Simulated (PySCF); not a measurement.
Al(H)3(OMe2) (C2H9AlO), SMILES COC.[AlH3] (of its parts, which are bonded in the computed structure), neutral, multiplicity 1.

Geometry: B3LYP-D3(BJ)/def2-SVP. The structure was generated by enumeration; whether it is a known compound was not checked.

Method: TDA-CAM-B3LYP/def2-SVPD run with PySCF.

Vertical excitations. Isolated molecule, no solvent. State labels are in the subgroup Cs.

| state | symmetry | energy (eV) | λ (nm) | f | main pairs |
|---|---|---|---|---|---|
| S1 | A' | 6.55 | 189 | 0.013 | HOMO→LUMO+1 51 %, HOMO→LUMO 39 % |
| S2 | A" | 6.71 | 185 | 0.013 | HOMO−1→LUMO+1 52 %, HOMO−1→LUMO 36 % |
| S3 | A' | 7.27 | 171 | 0.092 | HOMO→LUMO 50 %, HOMO→LUMO+1 44 % |
| S4 | A" | 7.42 | 167 | 0.091 | HOMO−1→LUMO 50 %, HOMO−1→LUMO+1 43 % |
| S5 | A" | 7.74 | 160 | 0.011 | HOMO→LUMO+5 40 %, HOMO→LUMO+2 18 %, HOMO−1→LUMO+4 12 %, HOMO−1→LUMO+6 12 % |
| S6 | A' | 8.16 | 152 | 0.066 | HOMO→LUMO+4 60 %, HOMO→LUMO+3 14 % |
| S7 | A' | 8.24 | 150 | 0.028 | HOMO→LUMO+3 67 %, HOMO−2→LUMO 14 % |
| S8 | A" | 8.39 | 148 | 0.045 | HOMO→LUMO+2 58 %, HOMO−1→LUMO+3 15 %, HOMO−1→LUMO+7 10 % |
| S9 | A" | 8.44 | 147 | 0.008 | HOMO−1→LUMO+3 59 %, HOMO→LUMO+5 14 %, HOMO→LUMO+2 14 % |
| S10 | A' | 8.44 | 147 | 0.009 | HOMO−1→LUMO+2 28 %, HOMO→LUMO+6 27 %, HOMO−2→LUMO 13 %, HOMO−1→LUMO+5 12 % |
| T1 | A' | 6.08 | 204 | 0 | HOMO→LUMO+1 52 %, HOMO→LUMO 30 % |
| T2 | A" | 6.22 | 199 | 0 | HOMO−1→LUMO+1 52 %, HOMO−1→LUMO 28 % |
| T3 | A' | 7.07 | 175 | 0 | HOMO→LUMO 47 %, HOMO→LUMO+1 38 % |
| T4 | A" | 7.21 | 172 | 0 | HOMO−1→LUMO 44 %, HOMO−1→LUMO+1 37 % |
Triplets are in the Tamm–Dancoff approximation.
